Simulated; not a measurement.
Reactions of C3H8AlCl (`C[CH]([AlH2])CCl`).

Isolated molecules relaxed with PBE0-D4/def2-TZVP; ΔE leaves out vibrations. CCSD(T)/CBS is the MP2 limit (def2-TZVPP, def2-QZVPP) plus CCSD(T) − MP2 in def2-TZVPP, frozen cores. This one scheme is used for every species. Each species was taken in one conformer, which may not be the lowest.

Q: Order these by ΔE at CCSD(T)/CBS, lowest first. (Estimate.)
A. `C[CH]([AlH2])CCl` + `C=C=C=N` → `C=C=C=[N][AlH2]` + `CCCCl`
B. `C[CH]([AlH2])CCl` + `FC1O[SiH2]1` → `FC1(CCl)O[SiH2]1` + `C[CH2][AlH2]`
C. `C[CH]([AlH2])CCl` + H–F → `CC(F)CCl` + `[AlH3]`
D. `C[CH]([AlH2])CCl` + `[SiH3]S` → `[AlH2][S][SiH3]` + `CCCCl`
E. `C[CH]([AlH2])CCl` + H₂O → `C[CH]([AlH2])CO` + HCl

A: D (-148.1 kJ/mol), A (-134.2 kJ/mol), B (-11.6 kJ/mol), E (+34.4 kJ/mol), C (+56.5 kJ/mol).

Largest T1 diagnostic: 0.016, for `C=C=C=[N][AlH2]`.

Wall times of runs on species here: PBE0-D4/def2-TZVP vibrational analysis (11 runs), 0.8 s to 3.3 min each. They ran on 2 threads of various Arm Neoverse and Intel Xeon processors (where recorded). Some shared hosts; development build.
